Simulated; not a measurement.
Computed with an electronic-structure code on PBE0-D4/def2-TZVP structures; ΔE is electronic, products minus reactants. CBS: MP2 limit from def2 TZ/QZ plus the TZ coupled-cluster correction, frozen cores. This one scheme is used for every species. DFT in def2-TZVPP. Each species was taken in one conformer, which may not be the lowest.

Reaction (substitution at a C–Si bond): `C[SiH2]C[SiH2]F` + H–F → `C[SiH2]CF` + `F[SiH3]`

```json
{"level": "LDA (SPW92)", "ΔE (kcal/mol)": "30.1"}
{"level": "MP2/def2-TZVPP", "ΔE (kcal/mol)": "33.9"}
```

(1) What does CCSD(T)/CBS give? (Estimate.)

(2) What do rigid-rotor, harmonic-oscillator terms from PBE0-D4/def2-TZVP frequencies (298.15 K, 1 bar) make of the CCSD(T)/CBS value? (Estimate.)

Largest T1 diagnostic among the species: 0.011.

Answers

(1) The program gave: +32.0 kcal/mol. The listed levels differ from it by -1.9, 1.9 kcal/mol.

(2) Computed: ΔZPE = +0.2 kcal/mol, ΔH = +31.3 kcal/mol, ΔS = 5 J/(mol·K), ΔG = +31.0 kcal/mol. Modes under 50 cm⁻¹ make the entropy rough.

From PBE to PBE0 (25 % exact exchange), in def2-TZVPP and without D4, ΔE moves by +1.7 kcal/mol. Leaving LDA and LC-ωPBE aside and taking each functional with its dispersion term where it has one, the values, not all of them listed here, spread over 5.8 kcal/mol, from BLYP-D4 to PBE-QIDH. LDA lies +2.6 kcal/mol from PBE without D4. In def2-TZVPP, CCSD(T) changes the Hartree–Fock value by +6.8 kcal/mol (the triples alone add +0.7 kcal/mol) and MP2 changes it by +10.0 kcal/mol.

CCSD(T)/CBS has its own doubt, a few kJ/mol and more with outer-core shells, so smaller differences from it don't rank the levels.

Wall times of runs on species here (2 to 14 atoms): BLYP-D4/def2-TZVPP single point (4 runs), 0.15 to 2.8 s each; LC-wPBE/def2-TZVPP single point (2 runs), 2.8 to 3.6 s each; PBE0-D4/def2-TZVP relaxation (4 runs), 0.76 to 26 s each; CCSD(T)/def2-TZVPP single point (4 runs), 0.25 s to 8.8 min each. They ran on 2 to 4 threads of Arm Neoverse V1 or Intel Xeon Platinum 8488C (where recorded). Some hosts were shared, so the times are rough. The program was a development build.
